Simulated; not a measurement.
Computed with an electronic-structure code on PBE0-D4/def2-TZVP structures; ΔE is electronic, products minus reactants. CCSD(T)/CBS adds triple-zeta CCSD(T) − MP2 to the extrapolated MP2 energy (def2 sets, frozen cores). This one scheme is used for every species, atoms too. Functionals use def2-TZVPP. B3LYP here is the variant with VWN-RPA as its local correlation; programs differ in this. Open shells (•) are unrestricted, without spin–orbit coupling. Spin–orbit coupling would lower the free atoms: a little for C, F; clearly for Ge. Bonds to Ge are less sure, by a few kJ/mol each and by 10 to 20 or more in all where they break to atoms, as the def2 sets lack core-valence functions. Scalar relativity is left out up to krypton. One conformer a species, not always the lowest.

Reaction (atomization): `C=N[CH](F)[GeH3]` → 2 C• + F• + Ge• + 6 H• + N•

```csv
level,ΔE (kJ/mol)
r2SCAN-D4,3833.8
B3LYP-D4,3834.0
B3LYP,3799.9
CCSD/def2-TZVPP,3666.7
```

Task: What does CCSD(T)/CBS give? (Estimate.)

Result: the program gave: +3831.7 kJ/mol. The listed levels differ from it by 2.1, 2.3, -31.8, -165.0 kJ/mol.

Largest T1 diagnostic among the species: 0.012.

In def2-TZVPP, CCSD(T) changes the Hartree–Fock value by +1087.9 kJ/mol (the triples alone add +68.2 kJ/mol) and MP2 changes it by +1137.1 kJ/mol; breaking electron pairs costs correlation energy, which Hartree–Fock lacks. The D4 term adds +34.1 kJ/mol with B3LYP and +17.9 kJ/mol with PBE0; it sums over pairs of atoms, weighted by their polarisabilities, and B3LYP, whose exchange is more repulsive, gets the larger term.

For atomizations the MP2-based limit and the directly extrapolated one differ by several kJ/mol either way, and by 10 to 25 for some Ge, Se and Sn compounds, so smaller differences from it don't rank the levels.

Wall-clock times of runs on species here (11 atoms): PBE0-D4/def2-TZVPP single point, 1.7 s; r2SCAN-D4/def2-TZVPP single point, 2.2 s; B3LYP-D4/def2-TZVPP single point, 2.7 s; PBE0-D4/def2-TZVP relaxation, 31 s; CCSD(T)/def2-TZVPP single point, 64 s. They ran on 4 threads of Intel Xeon 6975P-C. The hosts were shared with other jobs. The program was a development build.
